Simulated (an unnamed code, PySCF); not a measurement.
This triplet lies 0.08 eV below the relaxed singlet at the level B3LYP/cc-pVTZ // PBE0-D3(BJ)/def2-TZVP (unnamed code); other levels give the other order.

Cartesian coordinates (Å):
SMILES: [C](Cl)C=C
```xyz
7

C     -0.9095     0.3371    -0.0957
C      0.0439    -0.6320     0.0969
C      1.4004    -0.4300     0.1341
Cl     2.3311     0.9333    -0.0242
H     -0.6338     1.3745    -0.2374
H     -1.9601     0.0807    -0.1096
H     -0.2720    -1.6634     0.2358
```
Charge 0, spin multiplicity 3.

### Question
Predict the dipole moment, total energy and highest occupied spin orbital from PBE0-D3(BJ)/def2-TZVP (PySCF).

### Answer

```yaml
dipole_moment: 0.86 D
total_energy: -575.9529 Ha
highest_occupied_spin_orbital: -5.99 eV
```
